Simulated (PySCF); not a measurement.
Species: C6H8Si.
Geometry (PBE0-D3(BJ)/def2-SVP, Å), atoms numbered from 1 in this order:
```
atom  x, y, z in Å
C1     3.2364   -0.7686   -0.0522
C2     2.0931   -0.4907   -0.3653
Si3    0.3584   -0.0698   -0.8038
C4    -0.8959   -1.2603   -0.0205
C5    -1.6836   -0.3488    0.8845
C6    -1.3795    0.9566    0.9328
C7    -0.2570    1.4921    0.0822
H8     4.2480   -1.0140    0.2188
H9     0.2671    0.0075   -2.2916
H10   -0.4058   -2.0732    0.5416
H11   -1.5406   -1.7498   -0.7708
H12   -2.4948   -0.7594    1.4962
H13   -1.9369    1.6380    1.5853
H14    0.5308    1.9661    0.6919
H15   -0.6093    2.2660   -0.6215
```

Level: B3LYP/def2-SVPD in PySCF, non-relativistic, on one gas-phase PBE0-D3(BJ)/def2-SVP geometry that isn't relaxed in the solvent. The solvent is an IEF-PCM continuum (cavity from Bondi-type radii × 1.2). Only the electrostatic response of the medium enters.

Gas phase at B3LYP/def2-SVPD: HOMO -6.93 eV, LUMO -0.29 eV, dipole 0.35 D.

Problem. What does the continuum do to the energy, the frontier levels and the dipole at B3LYP/def2-SVPD in benzene and dichloromethane?

Solution. 
| solvent | ε | E(solvent) − E(gas) (kJ/mol) | polarisation term (kJ/mol) | distortion of the solute (kJ/mol) | HOMO (eV) | LUMO (eV) | dipole (D) |
| --- | --- | --- | --- | --- | --- | --- | --- |
| benzene | 2.271 | -5.66 | -5.94 | 0.28 | -6.88 | -0.28 | 0.39 |
| dichloromethane | 8.93 | -10.95 | -12.02 | 1.07 | -6.87 | -0.30 | 0.42 |

Polarisation term: ½ Σ q·V over the induced surface charges. Distortion: the rise of the solute's own energy as its density leaves the gas-phase optimum. From benzene to dichloromethane the lowering changes by a factor 1.93, Onsager's factor (ε − 1)/(2ε + 1) by 1.83 and ε itself by 3.9.

Problem. How does the static polarisability (B3LYP/def2-SVPD, frozen core, with the continuum's full static response) change?

Solution. 
| medium | isotropic (au) | principal values (au) | ⟨r²⟩ of the electrons (bohr²) |
| --- | --- | --- | --- |
| gas | 92.9 | 76.8, 89.9, 112.0 | 967.5 |
| benzene | 106.8 | 88.3, 104.9, 127.3 | 967.0 |
| dichloromethane | 121.9 | 102.2, 121.9, 141.5 | 966.4 |

The isotropic value in dichloromethane is 1.31 times the gas-phase one; no cavity-field correction is applied. ⟨r²⟩ is taken about the centre of nuclear charge.

Time and hardware: 3 timed runs behind this (TDDFT B3LYP/def2-SVPD; inputs of 15 atoms) took 38 to 45 s of wall time each, on one thread (processor not recorded).
